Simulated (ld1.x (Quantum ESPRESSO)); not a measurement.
Logarithmic derivatives: nobelium (No), PAW

| Item | Value |
| --- | --- |
| Element | No (Z = 102) |
| Generator | ld1.x (Quantum ESPRESSO) 7.5 |
| Type | PAW |
| Functional | PBE |
| Relativity | scalar-relativistic |
| Frozen core | [Xe] 4f14 5d10 |
| Valence charge | 24 |
| Reference configuration | 5f14 6s2 6p6 7s2 7p0 |
| Partial waves | 6s (bound): rcut 1.55, rcutus 1.75 bohr; 7s (bound): rcut 1.55, rcutus 1.75 bohr; 6p (bound): rcut 2.10, rcutus 2.70 bohr; 7p (bound, empty): rcut 2.10, rcutus 2.70 bohr; 6d channel at -0.15 Ry: rcut 2.10, rcutus 2.80 bohr; 6d channel at 1.7 Ry: rcut 2.10, rcutus 2.80 bohr; 5f (bound): rcut 0.90, rcutus 1.15 bohr; 5f channel at -0.05 Ry: rcut 0.90, rcutus 1.15 bohr |
| Local potential | all-electron potential smoothed inside 0.90 bohr (lloc = -1) |
| Core correction | Bessel-smoothed model core, default radius (core density twice the valence density) |
| Augmentation charge | BESSEL, radius 0.70 bohr |

The phase is arctan(r·u′/u) with u = r·R(r), unwrapped; energies in Ry, scanned from -7 to 5 Ry. A pole is an energy at which the radial function vanishes at the test radius. The pseudo phase is shifted by a multiple of π to meet the all-electron one at the reference energy, and phase errors are pseudo minus all-electron; the curves can meet again beyond the range given. Levels narrower than the energy grid can be missing from the lists of poles.

Q: For each channel, where are the poles, and over which energies does the pseudopotential scatter like the atom?

A:

```
channel  radius (bohr)  reference energy (Ry)  poles, all-electron  poles, pseudo  unbroken range about the reference energy with phases within 0.05 rad  phase error 1 Ry above the reference energy (rad)
      s           3.06                  -0.30          -4.69, 1.61    -4.69, 1.60                                                            -4.7 to 4.3                                             -0.000
      p           3.06                  -0.06          -1.78, 3.46    -1.77, 3.45                                                              below 0.8                                             +0.062
      d           3.06                  -0.15                 0.86    -6.57, 0.87                                                            -6.5 to 2.8                                             +0.001
      f           3.06                  -0.42          -0.40, 3.69    -0.40, 3.68                                                             above -0.4                                             -0.000
```

Note: ghost state, extra bound levels that the all-electron valence spectrum of the same l lacks: d at -90.0 eV (s, p not tested). A true bound ghost makes a file unfit for plane-wave use. Its overlap operator is not positive definite in a basis up to 400 Ry (lowest eigenvalue s -0.21, p -1.00), so the file is unfit for use: the generalised eigenproblem breaks down once the basis is large enough, and its test numbers describe a broken file.

Phases in the s channel:

```json
{"E (Ry)": "-7.00", "all-electron": "1.439", "pseudo": "1.439"}
{"E (Ry)": "-6.74", "all-electron": "1.436", "pseudo": "1.436"}
{"E (Ry)": "-6.48", "all-electron": "1.433", "pseudo": "1.433"}
{"E (Ry)": "-6.22", "all-electron": "1.429", "pseudo": "1.429"}
{"E (Ry)": "-5.96", "all-electron": "1.426", "pseudo": "1.426"}
{"E (Ry)": "-5.70", "all-electron": "1.421", "pseudo": "1.421"}
{"E (Ry)": "-5.44", "all-electron": "1.416", "pseudo": "1.416"}
{"E (Ry)": "-5.18", "all-electron": "1.409", "pseudo": "1.409"}
{"E (Ry)": "-4.92", "all-electron": "1.396", "pseudo": "1.396"}
{"E (Ry)": "-4.66", "all-electron": "-1.677", "pseudo": "-1.678"}
{"E (Ry)": "-4.40", "all-electron": "-1.731", "pseudo": "-1.731"}
{"E (Ry)": "-4.14", "all-electron": "-1.742", "pseudo": "-1.742"}
{"E (Ry)": "-3.88", "all-electron": "-1.751", "pseudo": "-1.751"}
{"E (Ry)": "-3.62", "all-electron": "-1.760", "pseudo": "-1.760"}
{"E (Ry)": "-3.36", "all-electron": "-1.770", "pseudo": "-1.770"}
{"E (Ry)": "-3.10", "all-electron": "-1.782", "pseudo": "-1.782"}
{"E (Ry)": "-2.84", "all-electron": "-1.794", "pseudo": "-1.794"}
{"E (Ry)": "-2.58", "all-electron": "-1.810", "pseudo": "-1.810"}
{"E (Ry)": "-2.32", "all-electron": "-1.829", "pseudo": "-1.829"}
{"E (Ry)": "-2.06", "all-electron": "-1.852", "pseudo": "-1.852"}
{"E (Ry)": "-1.80", "all-electron": "-1.883", "pseudo": "-1.883"}
{"E (Ry)": "-1.54", "all-electron": "-1.924", "pseudo": "-1.924"}
{"E (Ry)": "-1.28", "all-electron": "-1.983", "pseudo": "-1.983"}
{"E (Ry)": "-1.02", "all-electron": "-2.075", "pseudo": "-2.075"}
{"E (Ry)": "-0.76", "all-electron": "-2.239", "pseudo": "-2.239"}
{"E (Ry)": "-0.50", "all-electron": "-2.574", "pseudo": "-2.574"}
{"E (Ry)": "-0.24", "all-electron": "-3.258", "pseudo": "-3.258"}
{"E (Ry)": "0.02", "all-electron": "-3.953", "pseudo": "-3.953"}
{"E (Ry)": "0.28", "all-electron": "-4.298", "pseudo": "-4.299"}
{"E (Ry)": "0.54", "all-electron": "-4.467", "pseudo": "-4.467"}
{"E (Ry)": "0.80", "all-electron": "-4.563", "pseudo": "-4.564"}
{"E (Ry)": "1.06", "all-electron": "-4.627", "pseudo": "-4.627"}
{"E (Ry)": "1.32", "all-electron": "-4.673", "pseudo": "-4.673"}
{"E (Ry)": "1.58", "all-electron": "-4.709", "pseudo": "-4.710"}
{"E (Ry)": "1.84", "all-electron": "-4.740", "pseudo": "-4.740"}
{"E (Ry)": "2.10", "all-electron": "-4.768", "pseudo": "-4.768"}
{"E (Ry)": "2.36", "all-electron": "-4.794", "pseudo": "-4.795"}
{"E (Ry)": "2.62", "all-electron": "-4.821", "pseudo": "-4.822"}
{"E (Ry)": "2.88", "all-electron": "-4.850", "pseudo": "-4.852"}
{"E (Ry)": "3.14", "all-electron": "-4.884", "pseudo": "-4.887"}
{"E (Ry)": "3.40", "all-electron": "-4.925", "pseudo": "-4.930"}
{"E (Ry)": "3.66", "all-electron": "-4.979", "pseudo": "-4.989"}
{"E (Ry)": "3.92", "all-electron": "-5.058", "pseudo": "-5.075"}
{"E (Ry)": "4.18", "all-electron": "-5.186", "pseudo": "-5.222"}
{"E (Ry)": "4.44", "all-electron": "-5.428", "pseudo": "-5.516"}
{"E (Ry)": "4.70", "all-electron": "-5.946", "pseudo": "-6.154"}
{"E (Ry)": "4.96", "all-electron": "-6.720", "pseudo": "-6.916"}
```

Cost: the calculation behind this needed 2.8 s (wall time) on one thread (processor not recorded).
